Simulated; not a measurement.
`[OH][Ti]([OH])([OH])[O][SiH3]`. The species carries charge 0 and has multiplicity 1.

```xyz
12

O     0.139    1.019    2.081
Ti   -0.226   -0.293    0.910
O    -1.966   -0.722    1.023
O     0.768   -1.734    1.308
O     0.153    0.262   -0.759
Si    0.543    0.741   -2.268
H     0.752    1.051    2.817
H    -2.667   -0.365    1.569
H     0.515   -2.631    1.531
H     1.611   -0.134   -2.819
H     1.033    2.145   -2.244
H    -0.652    0.661   -3.150
```

Question: List the harmonic frequencies (cm⁻¹, unscaled) at PBE0-D4/def2-TZVP. (Best estimate.)

Answer: Computed: 24, 24, 30, 167, 168, 175, 199, 200, 249, 249, 279, 428, 446, 447, 498, 721, 722, 748, 782, 782, 954, 954, 974, 1071, 2217, 2217, 2219, 3931, 3932, 3937.

Question: Is this a minimum?

Answer: Yes, all 30 modes are real.

Question: Give the ideal-gas thermochemistry at 298.15 K and 1 bar (rigid rotor, harmonic oscillator; point group C3, symmetry number 3).

Answer: Zero-point energy 177.9 kJ/mol; H(298) − E = 210.7 kJ/mol; entropy 448.6 J/(mol·K), of which translation 171.0, rotation 111.3, vibration 166.3; G(298) − E = 76.9 kJ/mol. Modes under 100 cm⁻¹ are hindered rotations or soft bends, so the harmonic entropy is rough.

Wall-clock times of runs on this molecule (12 atoms): PBE0-D4/def2-TZVP relaxation, 1.8 min; PBE0-D4/def2-TZVP vibrational analysis, 4.5 min. They ran on 4 threads of Arm Neoverse V2. The hosts were shared, and the program was a development build.
